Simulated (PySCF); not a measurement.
PySCF job for Ga(H)(OH)2(PH3) (GaH6O2P), SMILES P.[OH][GaH][OH] (of its parts, which are bonded in the computed structure), neutral, multiplicity 1, TDA-PBE0/def2-SVPD. Coordinates come from a PBE-D3(BJ)/def2-SVP optimisation. The structure was generated by enumeration; whether it is a known compound was not checked. Other conformers were not sampled.

```python
import numpy as np
from pyscf import gto, scf, dft, tdscf

mol = gto.M(
    atom='''
    Ga    0.42603684    0.60010592    0.20923869
    H     1.97504694    0.71989841   -0.00836504
    O    -0.42174875    0.64358642    1.82003255
    H     0.20981470    0.64145038    2.56135008
    O    -0.72457498    1.04759757   -1.14114870
    H    -1.60292310    1.23974213   -0.76231552
    P    -0.20007732   -1.84417093   -0.69893393
    H    -0.08354747   -1.88041149   -2.12304270
    H    -1.62369225   -1.95596385   -0.63695089
    H     0.08990866   -3.23490696   -0.46413685
    ''',
    basis='def2-SVPD',
    charge=0,
    spin=0,
    max_memory=1600,
    verbose=4,
)
mf = dft.RKS(mol, xc='pbe0').density_fit(auxbasis='def2-universal-jkfit')
mf.grids.level = 3
mf.conv_tol = 1e-9
mf.max_cycle = 100
mf.kernel()
mf.grids = dft.Grids(mol).set(level=1).build(with_non0tab=True)  # coarser grid for the response kernel
td = tdscf.TDA(mf)
td.singlet = True
td.nstates = 10
td.conv_tol = 1e-4
td.positive_eig_threshold = 1e-6
td.kernel(x0=td.get_init_guess(mf, 15))
td.analyze()
tt = tdscf.TDA(mf)
tt.singlet = False
tt.nstates = 4
tt.conv_tol = 1e-4
tt.positive_eig_threshold = 1e-6
tt.kernel(x0=tt.get_init_guess(mf, 9))
tt.analyze(verbose=3)
```

Output:

```
PySCF version 2.14.0

[INPUT] verbose = 4
[INPUT] num. atoms = 10
[INPUT] num. electrons = 68
[INPUT] charge = 0
[INPUT] spin (= nelec alpha-beta = 2S) = 0
[INPUT] symmetry False subgroup None
[INPUT] Mole.unit = angstrom
[INPUT] Symbol           X                Y                Z      unit          X                Y                Z       unit  Magmom
[INPUT]  1 Ga     0.426036840000   0.600105920000   0.209238690000 AA    0.805092946575   1.134035834530   0.395403818763 Bohr   0.0
[INPUT]  2 H      1.975046940000   0.719898410000  -0.008365040000 AA    3.732297799760   1.360410832410  -0.015807634621 Bohr   0.0
[INPUT]  3 O     -0.421748750000   0.643586420000   1.820032550000 AA   -0.796989630878   1.216202071289   3.439363057294 Bohr   0.0
[INPUT]  4 H      0.209814700000   0.641450380000   2.561350080000 AA    0.396492319908   1.212165540698   4.840250160333 Bohr   0.0
[INPUT]  5 O     -0.724574980000   1.047597570000  -1.141148700000 AA   -1.369248268912   1.979672496060  -2.156458510403 Bohr   0.0
[INPUT]  6 H     -1.602923100000   1.239742130000  -0.762315520000 AA   -3.029085657739   2.342773090785  -1.440567553305 Bohr   0.0
[INPUT]  7 P     -0.200077320000  -1.844170930000  -0.698933930000 AA   -0.378091338537  -3.484977984584  -1.320793706866 Bohr   0.0
[INPUT]  8 H     -0.083547470000  -1.880411490000  -2.123042700000 AA   -0.157881836700  -3.553462717585  -4.011969253757 Bohr   0.0
[INPUT]  9 H     -1.623692250000  -1.955963850000  -0.636950890000 AA   -3.068333663079  -3.696235986050  -1.203662736898 Bohr   0.0
[INPUT] 10 H      0.089908660000  -3.234906960000  -0.464136850000 AA    0.169902743627  -6.113088192849  -0.877091530818 Bohr   0.0

nuclear repulsion = 370.51648070874
number of shells = 66
number of NR pGTOs = 248
number of NR cGTOs = 156
basis = def2-SVPD
ecp = {}


[settings echo left out]
init E= -2418.64550294891
  HOMO = -0.311043697388901  LUMO = -0.0639284780979272  gap/eV = 6.72435
cycle= 1 E= -2419.07706731307  delta_E= -0.432  |g|= 1.12  |ddm|= 3.63
  HOMO = -0.111894669930199  LUMO = -0.0126669963636825  gap/eV = 2.70012
cycle= 2 E= -2418.27405139365  delta_E= 0.803  |g|= 2.25  |ddm|=  3.5
  HOMO = -0.291979352372789  LUMO = -0.0125307630219416  gap/eV = 7.60418
cycle= 3 E= -2419.3061590111  delta_E= -1.03  |g|= 0.154  |ddm|= 2.39
  HOMO = -0.285996220380212  LUMO = -0.0104068603132665  gap/eV = 7.49917
cycle= 4 E= -2419.30995485304  delta_E= -0.0038  |g|= 0.0908  |ddm|= 0.289
  HOMO = -0.290129438567778  LUMO = -0.00966495725177019  gap/eV = 7.63183
cycle= 5 E= -2419.31091172595  delta_E= -0.000957  |g|= 0.0165  |ddm|= 0.095
  HOMO = -0.288701388169086  LUMO = -0.00919605490404196  gap/eV = 7.60573
cycle= 6 E= -2419.31095657545  delta_E= -4.48e-05  |g|= 0.00871  |ddm|= 0.0267
  HOMO = -0.289283285580774  LUMO = -0.00914516235847973  gap/eV = 7.62295
cycle= 7 E= -2419.31097110161  delta_E= -1.45e-05  |g|= 0.00163  |ddm|= 0.0092
  HOMO = -0.289447197840203  LUMO = -0.00923907144558411  gap/eV = 7.62485
cycle= 8 E= -2419.31097162984  delta_E= -5.28e-07  |g|= 0.000346  |ddm|= 0.00293
  HOMO = -0.289415971076031  LUMO = -0.00921161692865446  gap/eV = 7.62475
cycle= 9 E= -2419.31097167149  delta_E= -4.16e-08  |g|= 5.95e-05  |ddm|= 0.000796
  HOMO = -0.289421186612199  LUMO = -0.00921619086861236  gap/eV = 7.62477
cycle= 10 E= -2419.31097167263  delta_E= -1.14e-09  |g|= 1.5e-05  |ddm|= 0.000165
  HOMO = -0.289419923297286  LUMO = -0.00921571453891756  gap/eV = 7.62474
cycle= 11 E= -2419.31097167268  delta_E= -5.37e-11  |g|= 2.96e-06  |ddm|= 3.47e-05
  HOMO = -0.289419828261942  LUMO = -0.00921565949904135  gap/eV = 7.62474
Extra cycle  E= -2419.3109716727  delta_E= -1.18e-11  |g|= 2.91e-06  |ddm|= 1.01e-05
converged SCF energy = -2419.3109716727
tot grids = 39024
Overwritten attributes  positive_eig_threshold  of <class 'pyscf.tdscf.rks.TDA'>


******** <class 'pyscf.tdscf.rks.TDA'> for <class 'pyscf.df.df_jk.DFRKS'> ********
nstates = 10 singlet
deg_eia_thresh = 1.000e-03
wfnsym = None
conv_tol = 0.0001
eigh lindep = 1e-12
eigh level_shift = 0
eigh max_cycle = 100


Excitation energies (eV)
[6.46793646 6.6072714  6.72867264 6.87100008 7.04987675 7.12996631
 7.23665136 7.32905393 7.50283681 7.55788685]

** Singlet excitation energies and oscillator strengths **
Excited State   1:      6.46794 eV    191.69 nm  f=0.0487
      34 -> 35        0.64200
      34 -> 36        0.21905
      34 -> 37       -0.11145
Excited State   2:      6.60727 eV    187.65 nm  f=0.0031
      33 -> 35        0.53391
      34 -> 36        0.11059
      34 -> 37        0.38177
      34 -> 38        0.14808
Excited State   3:      6.72867 eV    184.26 nm  f=0.0830
      33 -> 35        0.21228
      34 -> 35       -0.23198
      34 -> 36        0.44693
      34 -> 37       -0.43010
Excited State   4:      6.87100 eV    180.45 nm  f=0.1543
      33 -> 35       -0.35464
      34 -> 36        0.40224
      34 -> 37        0.25566
      34 -> 38        0.33100
Excited State   5:      7.04988 eV    175.87 nm  f=0.0506
      33 -> 36        0.39730
      33 -> 37        0.35995
      34 -> 35       -0.10239
      34 -> 36        0.16314
      34 -> 37        0.20885
      34 -> 38       -0.31534
Excited State   6:      7.12997 eV    173.89 nm  f=0.0871
      31 -> 35        0.13515
      32 -> 35        0.10249
      33 -> 36        0.33443
      33 -> 37        0.24884
      34 -> 36       -0.15093
      34 -> 37       -0.16268
      34 -> 38        0.45111
Excited State   7:      7.23665 eV    171.33 nm  f=0.0236
      32 -> 35        0.31569
      33 -> 36       -0.35904
      33 -> 37        0.46059
      33 -> 38        0.13768
Excited State   8:      7.32905 eV    169.17 nm  f=0.0538
      32 -> 35       -0.44826
      32 -> 36       -0.16804
      33 -> 36       -0.26292
      33 -> 37        0.24882
      33 -> 38       -0.31802
Excited State   9:      7.50284 eV    165.25 nm  f=0.0073
      31 -> 35       -0.13464
      32 -> 36       -0.13205
      32 -> 37       -0.10136
      34 -> 39       -0.63691
Excited State  10:      7.55789 eV    164.05 nm  f=0.0310
      31 -> 35        0.26507
      32 -> 36        0.42484
      32 -> 38       -0.23837
      33 -> 38       -0.33115
      34 -> 39       -0.19156

** Transition electric dipole moments (AU) **
state          X           Y           Z        Dip. S.      Osc.
  1        -0.0030     -0.5471     -0.0909      0.3076      0.0487
  2        -0.0159      0.0650     -0.1208      0.0191      0.0031
  3         0.3505      0.5617      0.2551      0.5034      0.0830
  4         0.1409      0.9469      0.0113      0.9167      0.1543
  5         0.1349      0.5089      0.1255      0.2930      0.0506
  6        -0.1748     -0.6605     -0.1779      0.4985      0.0871
  7        -0.3303     -0.1164      0.1015      0.1329      0.0236
  8         0.2248     -0.3913     -0.3100      0.2998      0.0538
  9         0.0962      0.0119     -0.1749      0.0400      0.0073
 10         0.1239      0.3842      0.0682      0.1676      0.0310

** Transition velocity dipole moments (imaginary part, AU) **
state          X           Y           Z        Dip. S.      Osc.
  1        -0.0323     -0.1151      0.0001      0.0143      0.0401
  2         0.0001     -0.0111      0.0010      0.0001      0.0003
  3         0.0508      0.1293      0.0629      0.0232      0.0627
  4         0.0288      0.1899      0.0418      0.0387      0.1021
  5         0.0541      0.0871      0.0362      0.0118      0.0304
  6        -0.0683     -0.1240     -0.0539      0.0229      0.0584
  7        -0.0632     -0.0274      0.0258      0.0054      0.0136
  8         0.0486     -0.0877     -0.0784      0.0162      0.0401
  9        -0.0052     -0.0126     -0.0155      0.0004      0.0010
 10         0.0326      0.0843     -0.0050      0.0082      0.0197

** Transition magnetic dipole moments (imaginary part, AU) **
state          X           Y           Z
  1        -0.1769      0.0892     -0.5048
  2        -0.8960      0.0998      0.3017
  3        -0.0039      0.0361     -0.3880
  4         0.1339      0.1690      0.2634
  5        -0.0109      0.0954     -0.6673
  6        -0.2786      0.0917      0.5475
  7        -0.0008      0.3022     -0.1578
  8        -0.1525     -0.4931      0.4982
  9         0.4308     -0.5953     -0.0255
 10        -0.1544      0.3204     -0.6078


******** <class 'pyscf.tdscf.rks.TDA'> for <class 'pyscf.df.df_jk.DFRKS'> ********
nstates = 4 triplet
deg_eia_thresh = 1.000e-03
wfnsym = None
conv_tol = 0.0001
eigh lindep = 1e-12
eigh level_shift = 0
eigh max_cycle = 100


Excitation energies (eV)
[5.70963177 5.86574141 6.27646161 6.36362144]

** Triplet excitation energies and oscillator strengths **
Excited State   1:      5.70963 eV    217.15 nm  f=0.0000
Excited State   2:      5.86574 eV    211.37 nm  f=0.0000
Excited State   3:      6.27646 eV    197.54 nm  f=0.0000
Excited State   4:      6.36362 eV    194.83 nm  f=0.0000
```

The calculation finished and met its thresholds.
